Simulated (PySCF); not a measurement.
Nuclear quadrupole coupling in Ag(NCMe)Cl

Ag(NCMe)Cl, C₂H₃AgClN (singlet state).
Cartesian coordinates in Å at the PBE0-D3(BJ)/def2-SVP level; atoms count from 1:
```
atom  x, y, z in Å
Ag1   -0.0068    0.0130   -2.8619
N2    -0.0042    0.0057   -0.7778
C3    -0.0005   -0.0005    0.3749
C4     0.0041   -0.0080    1.8221
H5     0.2663    0.9907    2.1998
H6     0.7414   -0.7363    2.1893
H7    -0.9918   -0.2843    2.1972
Cl8   -0.0083    0.0196   -5.1435
```

Field gradients from the PBE0/pcSseg-1 (def2-TZVP on Ag) density (PySCF, non-relativistic but for the core potentials past Kr), principal values in atomic units, ordered |Vxx| ≤ |Vyy| ≤ |Vzz|:

```tsv
atom	Vxx	Vyy	Vzz
N2	0.2903	0.2903	-0.5805
Cl8	-0.8592	-0.8592	1.7184
```

Find the asymmetry η = (Vxx − Vyy)/Vzz and the couplings χ = eQV/h (234.96 MHz × Q in barn × V in au), with Q(14N) = 0.02044 b, Q(35Cl) = −0.0817 b.

| atom | environment | nucleus | η | χzz (MHz) | χxx (MHz) | χyy (MHz) |
| --- | --- | --- | --- | --- | --- | --- |
| N2 | nitrogen bonded to Ag and C | 14N | 0.00 | -2.788 | 1.394 | 1.394 |
| Cl8 | chlorine bonded to Ag | 35Cl | 0.00 | -32.99 | 16.49 | 16.49 |

The gradient is axial or nearly so (η below 0.05) at N2 and Cl8. The tensor is traceless: Vxx + Vyy + Vzz = 0.

What is Vzz at Cl8 in SI units (1 au = 9.71736 × 10²¹ V/m²)?

1.7184 au = 16.698 × 10²¹ V/m².

And the gradient at the other heavy atoms, for which no coupling is worked out here?

| atom | environment | Vzz (au) | η |
| --- | --- | --- | --- |
| C3 | carbon bonded to C and N | -0.420 | 0.00 |
| C4 | carbon bonded to C and 3 H | 0.227 | 0.00 |

Isolated species at its PBE0-D3(BJ)/def2-SVP geometry, gas phase. Atoms past krypton carry effective core potentials; spin–orbit coupling is left out. These gradients aren't converged with respect to the basis.

Run time: the PBE0/pcSseg-1 Ag:def2-TZVP NMR shielding run behind this (8 atoms in its input) took 7.2 s on one thread (processor not recorded).
